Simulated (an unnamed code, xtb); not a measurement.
## Isomers of C4H3FN2S in order of energy

6 gas-phase structures of C4H3FN2S, from a drawn sample of its isomers (lower ones may exist). Each was relaxed with GFN2-xTB; where two conformers were screened, the lower at r2SCAN-D4/def2-SVP is listed:

A. `F/C=C/c1ncns1`, a singlet
B. `F/C=C/c1cnsn1`, a singlet
C. `C=Nc1cc(F)ns1`, a singlet
D. `C=Cc1nc(F)ns1`, a singlet
E. `Fc1cc(S)cnn1`, a singlet
F. `Fc1nnccc1S`, a singlet

Which do you expect lowest at r2SCAN-D4/def2-SVP, and how would the others follow?

Calculated order at r2SCAN-D4/def2-SVP: D (0.0), A (12.7), F (33.1), E (37.6), B (44.6), C (54.0) kJ/mol.

Energies above the lowest of each column, in kJ/mol; the last columns are at PBE-D3(BJ)/def2-SVP geometries and were run for some of them only (a dash: not run or not comparable):

| structure | GFN2-xTB | HF/STO-3G | r2SCAN-D4/def2-SVP | PBE-D3(BJ)/def2-SVP | CCSD(T)/def2-SVP + ΔMP2/def2-TZVPP |
| --- | --- | --- | --- | --- | --- |
| D | 0.0 | 5.4 | 0.0 | 0.0 | 0.0 |
| A | 7.5 | 7.0 | 12.7 | 8.1 | 11.8 |
| F | 44.4 | 0.0 | 33.1 | 31.6 | 58.4 |
| E | 43.5 | 0.2 | 37.6 | 36.0 | 60.3 |
| B | 25.5 | 33.0 | 44.6 | 37.5 | – |
| C | 45.8 | 54.1 | 54.0 | – | – |

CCSD(T)/def2-SVP + ΔMP2/def2-TZVPP puts D lowest of those it was run on; HF/STO-3G picks F. Some further structures that were screened fall inside this span and aren't listed. Flexible structures stand in one conformer each, not always the lowest. Frequencies (GFN2-xTB) were run for A, D, E, F alone. The ΔMP2 step shifts differences by up to 18.3 kJ/mol, which makes them less sure. ΔMP2 is the change of the MP2 energy from the smaller to the larger basis.

Over these structures GFN2-xTB departs from r2SCAN-D4/def2-SVP by 8.3 kJ/mol on average once a common shift is removed. The r2SCAN-D4/def2-SVP energy: about 1.7 s on a shared host (unnamed code).

Hardware used for the timed runs behind this: 4 threads of Arm Neoverse V2. The machines were shared with other jobs. The unnamed code was a development build.
